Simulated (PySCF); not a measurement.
PySCF was given this input:
```python
from pyscf import gto, scf, dft

mol = gto.M(
    atom='''
C     1.46930593   -0.29936017   -0.00729499
C     0.02603663    0.01146099   -0.00554947
F    -0.62716305   -0.64092842   -0.93245009
F    -0.20259050    1.32624464   -0.21793278
F    -0.57269551   -0.36610710    1.13733167
H     1.77050663   -1.36607322    0.02771511
H     2.17896565    0.41266893   -0.07299019
''',
    basis='sto-3g',
    spin=1,
    verbose=4,
)

mf = dft.UKS(mol)
mf.xc = 'tpss'
mf.kernel()
g = mf.nuc_grad_method()
grad = g.kernel()
```

### Question
Estimate the number of basis functions that TPSS/STO-3G, gradient in PySCF returns for this input.

### Answer
27

### Question
Estimate the Mulliken (on the basis functions themselves) charges in atom order that TPSS/STO-3G, gradient returns for this input.

### Answer
C1 -0.16, C2 0.30, F3 -0.10, F4 -0.10, F5 -0.10, H6 0.07, H7 0.09

### Question
Estimate the HOMO energy that TPSS/STO-3G, gradient returns for this input.

### Answer
-3.42 eV

### Question
Predict the dipole moment from TPSS/STO-3G, gradient.

### Answer
0.82 D

These values belong to the state on which the SCF converged, which isn't shown to be the lowest.
